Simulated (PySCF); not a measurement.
H2Zn, charge +2, triplet, geometry from GFN2-xTB of the parent state (such geometries of metal compounds can be far from the true shape) (a state made from the parent by changing its charge; the spin is typed, not shown lowest); BLYP/6-31G (PySCF).

PySCF was given this input:
```python
from pyscf import gto, scf, dft

mol = gto.Mole()
mol.atom = '''
    Zn    0.00700298    0.00572522    0.09593080
    H     0.06721488   -1.18648772   -1.38585186
    H    -0.27730424    1.01473107   -1.49207223
'''
mol.basis = '6-31g'
mol.charge = 2
mol.spin = 2
mol.verbose = 5
mol.build()

mf = dft.UKS(mol)
mf.xc = 'blyp'
mf.kernel()
```

The log (banner, timings and long lists left out):

```
PySCF version 2.14.0

[INPUT] verbose = 5
[INPUT] max_memory = 4000
[INPUT] num. atoms = 3
[INPUT] num. electrons = 30
[INPUT] charge = 2
[INPUT] spin (= nelec alpha-beta = 2S) = 2
[INPUT] symmetry False subgroup None
[INPUT] Mole.unit = angstrom
[INPUT] Symbol           X                Y                Z      unit          X                Y                Z       unit  Magmom
[...]
[INPUT] ---------------- BASIS SET ----------------
[INPUT] l, kappa, [nprim/nctr], expnt,             c_1 c_2 ...
[INPUT] H
[...]
                                2.8253937         0.23472695
                                0.6401217         0.81375733
[...]
[INPUT] Zn
[...]
                                12372.55          0.01335966
                                2818.351          0.06594365
                                794.5717          0.2294151
                                254.7232          0.4785453
                                87.1388           0.3537753
[...]
                                412.7149          0.03150177
                                133.678           0.1272774
                                50.38585          -0.02145928
                                20.58358          -0.6197652
                                8.50594           -0.459018
[...]
                                23.62082          0.07505253
                                10.18471          0.2533111
                                4.334082          -0.2881897
                                1.810918          -0.7267052
                                0.714841          -0.2133439
[...]
                                1.039543          0.2592793
                                0.143264          -1.115711
[...]
                                412.7149          0.03113411
                                133.678           0.1363931
                                50.38585          0.3501266
                                20.58358          0.4623179
                                8.50594           0.2004995
[...]
                                23.62082          -0.02997982
                                10.18471          0.07082411
                                4.334082          0.4046141
                                1.810918          0.4882325
                                0.714841          0.175197
[...]
                                1.039543          0.08379327
                                0.143264          0.9840547
[...]
                                9.061106          0.400298
                                2.738383          0.6896608
[...]
nuclear repulsion = 16.9234427525158
number of shells = 15
number of NR pGTOs = 98
number of NR cGTOs = 31
basis = 6-31g
ecp = {}

******** <class 'pyscf.dft.uks.UKS'> ********
method = UKS
initial guess = minao
damping factor = 0
level_shift factor = 0
DIIS = <class 'pyscf.scf.diis.CDIIS'>
diis_start_cycle = 1
diis_space = 8
diis_damp = 0
SCF conv_tol = 1e-09
SCF conv_tol_grad = None
SCF max_cycles = 50
direct_scf = True
direct_scf_tol = 1e-13
number electrons alpha = 16  beta = 14
XC library pyscf.dft.libxc version 7.1.2
    S. Lehtola, C. Steigemann, M. J. T. Oliveira, and M. A. L. Marques,  SoftwareX 7, 1–5 (2018)
XC functionals = blyp
    A. D. Becke,  Phys. Rev. A 38, 3098 (1988)
    C. Lee, W. Yang, and R. G. Parr,  Phys. Rev. B 37, 785 (1988)
    B. Miehlich, A. Savin, H. Stoll, and H. Preuss,  Chem. Phys. Lett. 157, 200 (1989)
radial grids:
    Treutler-Ahlrichs [JCP 102, 346 (1995); DOI:10.1063/1.469408] (M4) radial grids

becke partition: Becke, JCP 88, 2547 (1988); DOI:10.1063/1.454033
pruning grids: <function nwchem_prune>
grids dens level: 3
symmetrized grids: False
atomic radii adjust function: <function treutler_atomic_radii_adjust>
small_rho_cutoff = 0
Set gradient conv threshold to 3.16228e-05
atom Zn rad-grids = 90, ang-grids = [ 50  50  50  50  50  50  50  50  50  50  50  50  50  50  50  50  50  50
  50  50  50  50  50  50  50  50  50  50  86  86  86  86  86  86  86  86
[...]
 -3.65894763e+00 -1.00901097e+00 -1.00698377e+00 -9.99278507e-01
 -9.97032785e-01 -9.96423043e-01 -9.16980703e-01 -7.90052639e-01
 -6.89526719e-01 -5.35576155e-01 -4.75800274e-01 -4.19347829e-01
 -2.80973717e-01 -2.26335769e-01 -2.22890671e-01 -2.06828837e-01
  3.11312731e-01  3.30120210e-01  1.32807012e+00  1.32909496e+00
  1.33129555e+00  1.36710665e+00  1.36750544e+00]
  beta  mo_energy =
[-3.46442367e+02 -4.23068380e+01 -3.73915415e+01 -3.73907819e+01
 -3.73900363e+01 -5.22148819e+00 -3.65947263e+00 -3.65824501e+00
 -3.65633568e+00 -1.00011933e+00 -9.99761577e-01 -9.96076930e-01
 -9.93317252e-01 -9.93060060e-01 -8.29146737e-01 -6.41429903e-01
 -6.35877161e-01 -5.18796348e-01 -4.24208435e-01 -3.71386301e-01
 -2.53308083e-01 -2.14335750e-01 -2.13991509e-01 -2.02542740e-01
  4.74754900e-01  4.94806434e-01  1.33766964e+00  1.34003256e+00
  1.34312189e+00  1.37829935e+00  1.37930019e+00]
multiplicity <S^2> = 2.0011855  2S+1 = 3.0007902
nelec by numeric integration = [15.99999974 14.00000004]
E1 = -2495.9969486675623  E2 = 699.8889118552381  Ecoul = 771.2804126798758  Exc = -71.39150082463763
cycle= 9 E= -1779.18459405981  delta_E= -1.11e-09  |g|= 1.29e-06  |ddm|= 5.82e-05

  alpha mo_energy =
[-3.46443102e+02 -4.23077631e+01 -3.73924664e+01 -3.73915767e+01
 -3.73910962e+01 -5.22370509e+00 -3.66324303e+00 -3.65910722e+00
 -3.65894809e+00 -1.00901138e+00 -1.00698419e+00 -9.99278929e-01
 -9.97033215e-01 -9.96423476e-01 -9.16980818e-01 -7.90052709e-01
 -6.89526780e-01 -5.35576285e-01 -4.75800424e-01 -4.19347912e-01
 -2.80973954e-01 -2.26336228e-01 -2.22891088e-01 -2.06829212e-01
  3.11312632e-01  3.30120131e-01  1.32806983e+00  1.32909466e+00
  1.33129521e+00  1.36710633e+00  1.36750517e+00]
  beta  mo_energy =
[-3.46442368e+02 -4.23068387e+01 -3.73915422e+01 -3.73907826e+01
 -3.73900370e+01 -5.22148867e+00 -3.65947304e+00 -3.65824553e+00
 -3.65633615e+00 -1.00011972e+00 -9.99761969e-01 -9.96077365e-01
 -9.93317682e-01 -9.93060509e-01 -8.29146885e-01 -6.41430181e-01
 -6.35877471e-01 -5.18796369e-01 -4.24208800e-01 -3.71386622e-01
 -2.53308119e-01 -2.14335853e-01 -2.13991440e-01 -2.02542814e-01
  4.74754385e-01  4.94805919e-01  1.33766933e+00  1.34003228e+00
  1.34312162e+00  1.37829909e+00  1.37929990e+00]
multiplicity <S^2> = 2.0011855  2S+1 = 3.0007902
nelec by numeric integration = [15.99999974 14.00000004]
E1 = -2495.9969655919112  E2 = 699.8889287795864  Ecoul = 771.280430555334  Exc = -71.39150177574749
cycle= 10 E= -1779.18459405981  delta_E= -6.82e-13  |g|= 4.75e-08  |ddm|= 6.29e-07

  alpha mo_energy =
[-3.46443102e+02 -4.23077632e+01 -3.73924665e+01 -3.73915767e+01
 -3.73910962e+01 -5.22370511e+00 -3.66324306e+00 -3.65910724e+00
 -3.65894812e+00 -1.00901140e+00 -1.00698422e+00 -9.99278958e-01
 -9.97033238e-01 -9.96423500e-01 -9.16980806e-01 -7.90052690e-01
 -6.89526789e-01 -5.35576294e-01 -4.75800430e-01 -4.19347911e-01
 -2.80973950e-01 -2.26336229e-01 -2.22891094e-01 -2.06829215e-01
  3.11312652e-01  3.30120152e-01  1.32806981e+00  1.32909464e+00
  1.33129518e+00  1.36710630e+00  1.36750515e+00]
  beta  mo_energy =
[-3.46442368e+02 -4.23068387e+01 -3.73915422e+01 -3.73907827e+01
 -3.73900370e+01 -5.22148870e+00 -3.65947308e+00 -3.65824556e+00
 -3.65633618e+00 -1.00011975e+00 -9.99762000e-01 -9.96077397e-01
 -9.93317710e-01 -9.93060538e-01 -8.29146877e-01 -6.41430160e-01
 -6.35877483e-01 -5.18796372e-01 -4.24208802e-01 -3.71386617e-01
 -2.53308112e-01 -2.14335866e-01 -2.13991441e-01 -2.02542824e-01
  4.74754420e-01  4.94805957e-01  1.33766931e+00  1.34003226e+00
  1.34312160e+00  1.37829906e+00  1.37929988e+00]
multiplicity <S^2> = 2.0011855  2S+1 = 3.0007902
nelec by numeric integration = [15.99999974 14.00000004]
E1 = -2495.9969667951905  E2 = 699.8889299828709  Ecoul = 771.2804317935672  Exc = -71.39150181069637
Extra cycle  E= -1779.1845940598  delta_E= 5.23e-12  |g|= 4.91e-08  |ddm|= 2.57e-07
converged SCF energy = -1779.1845940598  <S^2> = 2.0011855  2S+1 = 3.0007902
```
